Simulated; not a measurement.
`N[SiH]([SiH3])BF` + `C1[SiH2][SiH2]S1` → `FB[SiH2][SiH3]` + `N[SiH]1[SiH2]CS1`  (redistribution)

Isolated molecules relaxed with PBE0-D4/def2-TZVP; ΔE leaves out vibrations. CCSD(T)/CBS is the MP2 limit (def2-TZVPP, def2-QZVPP) plus CCSD(T) − MP2 in def2-TZVPP, frozen cores. Functionals use def2-TZVPP. B3LYP here is the variant with VWN-RPA as its local correlation; programs differ in this. Each species was taken in one conformer, which may not be the lowest.

**Question.** Is it downhill or uphill in electronic energy at CCSD(T)/CBS, and by how much? (Best estimate.)

**Answer.** The calculation gave: Downhill: ΔE = -27.8 kJ/mol.

**Question.** What do these levels give: B3LYP-D4, ωB97X-V, ωB97M-V, PBE, B3LYP, MP2/def2-TZVPP, SCS-MP2/def2-TZVPP, CCSD(T)/def2-TZVPP, HF/def2-QZVPP, SCS-MP2/def2-QZVPP, MP2/CBS(def2), CCSD/CBS(def2)? (Estimate.)

**Answer.** The program gave: B3LYP-D4 -27.2, ωB97X-V -26.7, ωB97M-V -27.6, PBE -28.4, B3LYP -27.4, MP2/def2-TZVPP -28.9, SCS-MP2/def2-TZVPP -27.3, CCSD(T)/def2-TZVPP -28.0, HF/def2-QZVPP -25.5, SCS-MP2/def2-QZVPP -27.3, MP2/CBS(def2) -28.8, CCSD/CBS(def2) -27.0 kJ/mol.

Largest T1 diagnostic among the species: 0.015.

Wall times of runs on species here (10 to 12 atoms): PBE0-D4/def2-TZVPP single point (4 runs), 2 to 5.5 s each; CCSD(T)/def2-TZVPP single point (4 runs), 1.7 to 3.4 min each. They ran on 2 to 4 threads of various AMD EPYC and Arm Neoverse processors. The hosts were shared, and the program was a development build.
